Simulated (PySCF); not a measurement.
Isomers of C4H13GeN, mass 149.026 u with the commonest isotopes. Method: PBE0-D3(BJ)/def2-SVP geometry optimisation, gas phase (PySCF). One conformer each, none proved a minimum here; rigid rotors.

Question: Order these by rotational constant B, smallest first.
A. `C([N]([GeH2][CH3])C)C` (GeH2Me(NMeEt))
B. GeH2Me(NHiPr) (`[CH3][GeH2][NH]C(C)C`)
C. `[CH3][Ge]([CH3])([NH]C)[CH3]` (GeMe3(NHMe))

Answer: B (1221 MHz), A (1420 MHz), C (1801 MHz).

Question: Order these by rotational constant A, largest first.
A. GeHMe2(NMe2), `C[N](C)[GeH]([CH3])[CH3]`
B. `[GeH2]([N](CC)C)[CH3]` (GeH2Me(NMeEt))
C. GeMe3(NHMe), `C[NH][Ge]([CH3])([CH3])[CH3]`
D. GeH2Me(NHiPr) (`[H][Ge]([H])([CH3])[NH]C(C)C`)

Answer: D (4782 MHz), B (4159 MHz), A (3158 MHz), C (2831 MHz).

Question: Order these by rotational constant C, largest first.
A. GeMe3(NHMe) (`C[NH][Ge]([CH3])([CH3])[CH3]`)
B. `[CH3][GeH2][N](CC)C` (GeH2Me(NMeEt))
C. GeH2Me(NHiPr) (`[H][Ge]([H])([CH3])[NH]C(C)C`)
D. GeHMe2(NMe2), `[H][Ge]([CH3])([CH3])[N](C)C`

Answer: A (1783 MHz), D (1510 MHz), B (1181 MHz), C (1130 MHz).

| SMILES | point group | Ia (u·Å²) | Ib (u·Å²) | Ic (u·Å²) | κ | μa (D) | μb (D) | μc (D) |
| --- | --- | --- | --- | --- | --- | --- | --- | --- |
| C[NH][Ge]([CH3])([CH3])[CH3] | – | 178.51 | 280.55 | 283.41 | -0.97 | 0.20 | 0.09 | 0.62 |
| [H][Ge]([H])([CH3])[NH]C(C)C | C1 | 105.68 | 413.99 | 447.18 | -0.95 | 0.00 | 0.90 | 0.07 |
| [H][Ge]([CH3])([CH3])[N](C)C | C1 | 160.02 | 282.74 | 334.61 | -0.66 | 0.39 | 0.03 | 0.70 |
| [H][Ge]([H])([CH3])[N](C)CC | C1 | 121.51 | 355.80 | 428.02 | -0.84 | 0.13 | 0.47 | 0.13 |

Run times: 4 timed runs behind this (PBE0-D3(BJ)/def2-SVP geometry optimisation; inputs of 19 atoms) needed 98 s to 4.2 min of wall time each, on one thread of various AMD EPYC, Arm Neoverse and Intel Xeon processors. The hosts were shared with other jobs.
